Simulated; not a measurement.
PBE against B3LYP (VWN5) for Si(OMe)4, multiplicity 1. Each level is taken at its own relaxed geometries (where no basis is named, def2-SVP; DFT functionals carry a dispersion term only where D3 is named).

The structure compared is the lowest at B3LYP (VWN5) among those that both levels reach and that pass the checks made (modes over 15 cm⁻¹, clear bonding, no singlet with degenerate open orbitals and, where defined, T1 under 0.022 for singlets or 0.03 for open shells and <S²> within 0.1 of the pure value). Its geometry at B3LYP (VWN5):

```xyz
21

C      0.6180    -0.0999     2.6660
O     -0.2177    -0.4294     1.5765
Si     0.0003    -0.0003     0.0005
O      1.6034    -0.1985    -0.3259
C      2.3053     0.2965    -1.4468
O     -0.3650     1.5659    -0.3582
C     -1.6548     2.1220    -0.5045
O     -1.0192    -0.9397    -0.8905
C     -1.2686    -2.3185    -0.7148
H      0.5007     0.9595     2.9594
H      1.6820    -0.2784     2.4315
H      0.3376    -0.7268     3.5277
H      3.3865     0.2064    -1.2539
H      2.0688     1.3575    -1.6394
H      2.0698    -0.2822    -2.3589
H     -2.1455     2.2667     0.4755
H     -1.5614     3.1072    -0.9892
H     -2.3057     1.4833    -1.1267
H     -0.4248    -2.9316    -1.0811
H     -1.4435    -2.5689     0.3461
H     -2.1661    -2.5911    -1.2932
```
Charge 0, spin multiplicity 1.

```
quantity                                                                                                                            PBE  B3LYP (VWN5)  PBE − B3LYP (VWN5)
-------------------------------------------------------------------------------------------------------------------------------  ------  ------------  ------------------
CO[Si](OC)(OC)OC above the S4 structure shown     [another conformation, H–C–O–Si torsions 31/90° against 46/47/74°] (kcal/mol)     2.5           3.0                -0.5
mean C–H bond (Å)                                                                                                                 1.112         1.104              +0.008
mean O–C bond (Å)                                                                                                                 1.417         1.412              +0.005
mean O–Si bond (Å)                                                                                                                1.660         1.648              +0.013
highest mode (cm⁻¹)                                                                                                                3042          3102                 -60
harmonic zero-point energy (kcal/mol)                                                                                            104.03        106.87               -2.85
```

Energy differences are electronic, without zero-point terms. The ab initio and DFT runs are restricted. Only some starts were tried; other isomers or loose complexes may lie lower. Modes are matched by rank, not by symmetry. 

B3LYP (VWN5) is itself an approximate functional, so these are differences between two approximations. Differences are taken before rounding.
Bonds are judged by distance (1.2 times the sum of covalent radii, 1.32 for bridging hydrogen, 1.5 where pieces are held stiffly; atoms across a flat four-ring of two O, N, S or halogen bridges, and doubly bridged s-block atoms, are not joined).
